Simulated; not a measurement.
The numbers below are computed, except where a source is named.
Pt II, 77 electrons, occupied as [Kr] 4d10 4f14 5s1 5p6 5d9 6d1 (not the ground configuration). Level of theory: scalar-relativistic Kohn-Sham, r2SCAN, spin-polarised, spherical densities, finite nucleus; open shells are filled with parallel spins first (spin-orbit coupling, left out, can overturn this in heavy ions); meta-GGA in the generalised Kohn-Sham scheme; Fermi nuclear charge, rms radius 5.427 fm (a radial shooting solver on a logarithmic mesh with Libxc functionals).

Unscreened Slater integrals over Kohn-Sham orbitals (eV). They are taken over the spin-up orbitals. Empty in this configuration: 6s.

| integral | value |
|---|---|
| F0(6d,6d) | 4.0836 |
| F2(6d,6d) | 2.2335 |
| F4(6d,6d) | 1.4942 |
| F0(6d,5d) | 5.2252 |
| F2(6d,5d) | 0.76335 |
| F4(6d,5d) | 0.28119 |
| G0(6d,5d) | 0.16017 |
| G2(6d,5d) | 0.19056 |
| G4(6d,5d) | 0.15124 |
| F0(6d,5p) | 5.2995 |
| F2(6d,5p) | 0.53859 |
| G1(6d,5p) | 0.27942 |
| G3(6d,5p) | 0.18848 |
| F0(6d,4f) | 5.3950 |
| F2(6d,4f) | 0.23170 |
| F4(6d,4f) | 0.084938 |
| G1(6d,4f) | 0.056843 |
| G3(6d,4f) | 0.055957 |
| G5(6d,4f) | 0.045481 |
| F0(6d,6s) | 5.0629 |
| G2(6d,6s) | 0.56034 |
| F0(5d,5d) | 16.360 |
| F2(5d,5d) | 8.4785 |
| F4(5d,5d) | 5.6137 |
| F0(5d,5p) | 18.655 |
| F2(5d,5p) | 9.2269 |
| G1(5d,5p) | 11.095 |
| G3(5d,5p) | 6.8696 |
| F0(5d,4f) | 21.211 |
| F2(5d,4f) | 4.9755 |
| F4(5d,4f) | 2.3231 |
| G1(5d,4f) | 1.6346 |
| G3(5d,4f) | 1.5406 |
| G5(5d,4f) | 1.2331 |
| F0(5d,6s) | 11.554 |
| G2(5d,6s) | 2.7068 |
| F0(5p,5p) | 22.430 |
| F2(5p,5p) | 12.103 |
| F0(5p,4f) | 27.608 |
| F2(5p,4f) | 8.6188 |
| G2(5p,4f) | 3.3219 |
| G4(5p,4f) | 2.7997 |
| F0(5p,6s) | 12.159 |
| G1(5p,6s) | 0.93333 |
| F0(4f,4f) | 48.381 |
| F2(4f,4f) | 23.967 |
| F4(4f,4f) | 15.249 |
| F6(4f,4f) | 11.034 |
| F0(4f,6s) | 12.918 |
| G3(4f,6s) | 0.38057 |
| F0(6s,6s) | 9.7832 |

Derived for the open shells (J is the average intra-shell exchange parameter used in DFT+U). 5d: Racah B = F2/49 - 5 F4/441 = 0.1094 eV, C = 35 F4/441 = 0.4455 eV, C/B = 4.07, F4/F2 = 0.662, J = (F2 + F4)/14 = 1.007 eV. 6d: Racah B = F2/49 - 5 F4/441 = 0.02864 eV, C = 35 F4/441 = 0.1186 eV, C/B = 4.14, F4/F2 = 0.669, J = (F2 + F4)/14 = 0.2663 eV.

Run time: the run behind this took 0.34 s (wall time) on one thread (processor not recorded).
